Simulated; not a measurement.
Species: Co II. Configuration: [Ar] 3d8.

Method: scalar-relativistic Kohn-Sham, HCTH/407, spin-polarised, spherical densities, point nucleus; open shells are filled with parallel spins first; computed with a radial shooting solver on a logarithmic mesh with Libxc functionals.

Energy parts (hartree):
part                       energy
total                 -1393.80409
kinetic                1411.50814
electron-nucleus      -3336.12834
Hartree                 591.22343
exchange-correlation    -60.40731

Orbitals (lengths in bohr, moments of r in powers of bohr):
[
 {"orbital": "1s up", "occ.": "1", "eigenvalue (hartree)": "-279.0030", "<r^2>": "0.004252"},
 {"orbital": "1s down", "occ.": "1", "eigenvalue (hartree)": "-279.0031", "<r^2>": "0.004252"},
 {"orbital": "2s up", "occ.": "1", "eigenvalue (hartree)": "-33.19393", "<r^2>": "0.07704"},
 {"orbital": "2s down", "occ.": "1", "eigenvalue (hartree)": "-33.15331", "<r^2>": "0.07688"},
 {"orbital": "2p up", "occ.": "3", "eigenvalue (hartree)": "-28.48134", "<r^2>": "0.06208"},
 {"orbital": "2p down", "occ.": "3", "eigenvalue (hartree)": "-28.45121", "<r^2>": "0.06193"},
 {"orbital": "3s up", "occ.": "1", "eigenvalue (hartree)": "-3.93645", "<r^2>": "0.6974"},
 {"orbital": "3s down", "occ.": "1", "eigenvalue (hartree)": "-3.84895", "<r^2>": "0.7002"},
 {"orbital": "3p up", "occ.": "3", "eigenvalue (hartree)": "-2.59283", "<r^2>": "0.7966"},
 {"orbital": "3p down", "occ.": "3", "eigenvalue (hartree)": "-2.50615", "<r^2>": "0.8025"},
 {"orbital": "3d up", "occ.": "5", "eigenvalue (hartree)": "-0.49401", "<r^2>": "1.650"},
 {"orbital": "3d down", "occ.": "3", "eigenvalue (hartree)": "-0.41627", "<r^2>": "1.888"},
 {"orbital": "4s up", "occ.": "0", "eigenvalue (hartree)": "-0.41688", "<r^2>": "8.803"},
 {"orbital": "4s down", "occ.": "0", "eigenvalue (hartree)": "-0.40076", "<r^2>": "9.363"},
 {"orbital": "4p up", "occ.": "0", "eigenvalue (hartree)": "-0.24182", "<r^2>": "14.15"},
 {"orbital": "4p down", "occ.": "0", "eigenvalue (hartree)": "-0.23649", "<r^2>": "15.45"}
]

The highest occupied level is 3d down at -11.327 eV. The configuration is held as typed, so some empty levels lie below it. The density falls to 0.001 e/bohr^3 at r = 3.43 bohr.

Time and hardware: the run behind this needed 0.27 s of wall time on one thread (processor not recorded).
